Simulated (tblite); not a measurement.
Computed with GFN2-xTB (tblite): harmonic, unscaled wavenumbers at the GFN2-xTB geometry, gas phase. Against measured fundamentals such values can be off by several per cent, at times by over 20. Modes of hydrogen on phosphorus and silicon can be 10 to 20 % off. One conformer each. Thermal functions are those of the rigid rotor and harmonic oscillator, without mixing of conformers.

Question: Order these by their heat capacity Cp at 298.15 K, highest first (cal/(mol K)).
A. `CC[C@@H]1[PH2+][C@@H]1CC`
B. `F[C+]1CCC=C1OC(F)F`
C. `[SiH2]([SiH2]N(C1CC1)C[SiH3])F`
D. `C=CC[P@@H+](C)CC`
E. `C[C@@H]1CC[C@@H](C)[PH2+]1`
F. `CC(C)(O)C(F)F`

Answer: C (53.0), D (39.8), A (38.7), E (36.0), B (35.3), F (31.8).

```
                      SMILES  atoms  mass (u)  symmetry number  modes under 300 cm⁻¹  ZPE (kcal/mol)  S translation (cal/(mol K))  S rotation  S vibration      S    Cp
F[SiH2][SiH2]N(C[SiH3])C1CC1     23    179.04                1                    11           102.7                         41.5        31.2         49.2  121.9  53.0
            C=CC[P@@H+](C)CC     21    117.08                1                    10           112.6                         40.2        28.6         33.5  102.3  39.8
    CC[C@@H]1[PH2+][C@@H]1CC     21    117.08                1                     8           113.2                         40.2        28.8         28.8   97.8  38.7
  C[C@@H]1CC[C@@H](C)[PH2+]1     21    117.08                2                     6           115.3                         40.2        26.8         21.8   88.8  36.0
          F[C+]1CCC=C1OC(F)F     16    151.04                1                     6            68.2                         41.0        29.7         24.4   95.0  35.3
               CC(C)(O)C(F)F     15    110.05                1                     5            73.6                         40.0        27.5         20.4   87.9  31.8
```

Entropies and Cp are for 298.15 K and 1 bar.

Timing: 4 of the runs behind this (GFN2-xTB harmonic vibrations; inputs of 15 to 23 atoms) needed 0.61 to 2.4 s of wall time each, on one thread of various Arm Neoverse and Intel Xeon processors. The hosts were shared with other jobs.
